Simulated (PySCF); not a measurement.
**Curvature of the energy in the electron number along the noble gases, charge +2**

Calculated with PySCF 2.14, in def2-TZVP, non-relativistic, def2-TZVP with the def2 core potential (28 electrons), ECP, def2-TZVP with the def2 core potential (60 electrons), ECP: one orbital is emptied in steps, and each cell gives the departure of E from the straight line at half an electron, in eV (from a cubic fit). The exact functional gives zero.

| species | orbital | LDA | PBE | r2SCAN | PBE0 | BHandHLYP | LC-wPBE | wB97X | UHF |
| --- | --- | --- | --- | --- | --- | --- | --- | --- | --- |
| Ne²⁺ | 2p beta | -2.88 | -2.82 | -2.50 | -1.98 | -1.19 | -1.41 | -1.33 | 0.54 |
| Ar²⁺ | 3p beta | -1.69 | -1.63 | -1.49 | -1.16 | -0.74 | -0.42 | -0.53 | 0.25 |
| Kr²⁺ | 4p beta | -1.46 | -1.40 | -1.28 | -1.00 | -0.66 | -0.27 | -0.44 | 0.19 |
| Xe²⁺ | 5p beta | -1.23 | -1.19 | -1.08 | -0.85 | -0.57 | -0.14 | -0.33 | 0.16 |
| Rn²⁺ | 6p beta | -1.16 | -1.12 | -1.00 | -0.81 | -0.54 | -0.11 | -0.30 | 0.15 |

**Question.** How does the mean departure depend on the functional?

**Answer.** LDA -1.68 eV; PBE -1.63 eV; r2SCAN -1.47 eV; PBE0 -1.16 eV; BHandHLYP -0.74 eV; LC-wPBE -0.47 eV; wB97X -0.59 eV; UHF 0.26 eV. Semilocal functionals are convex (delocalisation error), Hartree-Fock is concave or straight, and exact exchange removes curvature roughly in proportion to its share, so among the functionals the range-separated hybrids usually come closest to zero.

No spin-orbit coupling is included.

Cost: 40 timed runs behind this took 0.12 to 11 s of wall time each (median 2.4 s), on one thread of Arm Neoverse V1 or Arm Neoverse V2. The hosts were shared with other jobs, which can slow a run.
